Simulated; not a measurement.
Am III, 93 electrons, occupied as [Rn] 5f7.

Calculated with a radial shooting solver on a logarithmic mesh with Libxc functionals: scalar-relativistic Kohn-Sham, SCAN, spin-polarised, spherical densities, finite nucleus; open shells are filled with parallel spins first (spin-orbit coupling, left out, can overturn this in heavy ions); meta-GGA in the generalised Kohn-Sham scheme; Fermi nuclear charge, rms radius 5.9048 fm.

Energy parts (eV):
total: -826415.91
kinetic: 984090.96
electron-nucleus: -2101978.85
Hartree: 305125.97
exchange-correlation: -13653.99

Orbitals (lengths in bohr, moments of r in powers of bohr; <r^-3> diverges for s and p1/2; r(max) is where P^2 peaks):
orbital	occ.	eigenvalue (eV)	<r^4>	<r>	r(max)	<r^-3>
1s up	1	-125545.6	1.651e-07	0.01301	0.007661	-
1s down	1	-125545.7	1.651e-07	0.01301	0.007661	-
2s up	1	-23814.53	0.00002221	0.05457	0.04592	-
2s down	1	-23814.48	0.00002221	0.05457	0.04592	-
2p up	3	-19566.08	0.00002090	0.05131	0.03961	54540
2p down	3	-19566.03	0.00002090	0.05131	0.03961	54540
3s up	1	-6100.798	0.0007805	0.1408	0.1302	-
3s down	1	-6100.139	0.0007804	0.1408	0.1302	-
3p up	3	-4925.965	0.0009551	0.1458	0.1337	13410
3p down	3	-4925.213	0.0009550	0.1458	0.1337	13410
3d up	5	-3951.063	0.0007430	0.1330	0.1097	1442
3d down	5	-3950.394	0.0007428	0.1330	0.1097	1443
4s up	1	-1601.064	0.01548	0.3039	0.2896	-
4s down	1	-1600.512	0.01549	0.3039	0.2896	-
4p up	3	-1216.398	0.02181	0.3284	0.3107	3587
4p down	3	-1215.899	0.02180	0.3284	0.3108	3586
4d up	5	-844.0799	0.02724	0.3404	0.3136	354.8
4d down	5	-843.4698	0.02720	0.3404	0.3136	354.7
4f up	7	-457.3272	0.02990	0.3340	0.2711	80.23
4f down	7	-456.3612	0.02976	0.3339	0.2713	80.24
5s up	1	-370.8098	0.2702	0.6278	0.5974	-
5s down	1	-368.5114	0.2691	0.6267	0.5969	-
5p up	3	-250.7120	0.4456	0.7068	0.6660	869.0
5p down	3	-247.6887	0.4456	0.7056	0.6637	876.2
5d up	5	-127.3952	0.8928	0.8237	0.7470	71.41
5d down	5	-123.5108	0.9060	0.8235	0.7435	72.07
5f up	7	-17.3011	9.632	1.303	0.9612	7.389
6s up	1	-65.1724	6.757	1.392	1.269	-
6s down	1	-63.1407	7.199	1.410	1.271	-
6p up	3	-37.5294	16.84	1.731	1.526	129.8
6p down	3	-35.5033	17.70	1.748	1.536	128.2

The highest occupied level is 5f up at -17.301 eV. The electron density at the nucleus is 8.748e+06 e/bohr^3 (large components only). The spin density at the nucleus is -11.27 e/bohr^3 (1s 0.19, 2s -4.34, 3s -22.41, 4s 20.14, 5s -58.65, 6s 53.80). Spin moment in Bohr magnetons: 7. Summed over all electrons, <r^2> = 55.91 bohr^2, which gives a Langevin (diamagnetic) susceptibility term of -44.3 x 10^-6 cm^3/mol. For comparison, the ionisation energy in NIST's Atomic Spectra Database is 21.7 eV (semi-empirical). In exact Kohn-Sham theory the highest level is minus the ionisation energy, but local and semilocal functionals leave it too shallow, through self-interaction and a potential that decays too fast; potentials with the right tail come closer.

Empty levels of this run are not shown, since the potential may be unsettled where no density lies.

Timing: the calculation behind this needed 0.35 s on one thread (processor not recorded).
